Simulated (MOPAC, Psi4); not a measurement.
Relaxed torsion scan: C₆H₈, SMILES C(/CC)=C/C#C. Scanned: dihedral C3–C4–C5–C6; all other coordinates were relaxed at GFN2-xTB. Points at φ and −φ are mirror images. Heavy atoms are numbered in the order of the SMILES C#C/C=C\CC, hydrogens after them in the order of the atoms that carry them; the mirror image has the same energies with the sign of each dihedral reversed.

Levels: PM6, restricted, heats of formation // GFN2-xTB (MOPAC); PBE-D3(BJ)/def2-TZVP // GFN2-xTB (Psi4).

Energies relative to the lowest point of each profile, in kJ/mol:

```json
[
 {"φ / °": "-165", "PM6": "0.1"},
 {"φ / °": "-150", "PM6": "0.5"},
 {"φ / °": "-135", "PM6": "1.0"},
 {"φ / °": "-120", "PM6": "1.7"},
 {"φ / °": "-90", "PM6": "3.4"},
 {"φ / °": "-75", "PM6": "4.3"},
 {"φ / °": "-60", "PM6": "5.9"},
 {"φ / °": "0", "PM6": "10.5"},
 {"φ / °": "45", "PM6": "8.3"},
 {"φ / °": "75", "PM6": "4.3"},
 {"φ / °": "120", "PM6": "1.7"},
 {"φ / °": "180", "PM6": "0.0"}
]
```

Task: Predict the corresponding PBE-D3(BJ)/def2-TZVP column.

Result: -165: 4.1; -150: 2.3; -135: 0.7; -120: 0.0; -90: 2.0; -75: 4.4; -60: 7.9; 0: 11.1; 45: 11.1; 75: 4.4; 120: 0.0; 180: 4.9 (kJ/mol).
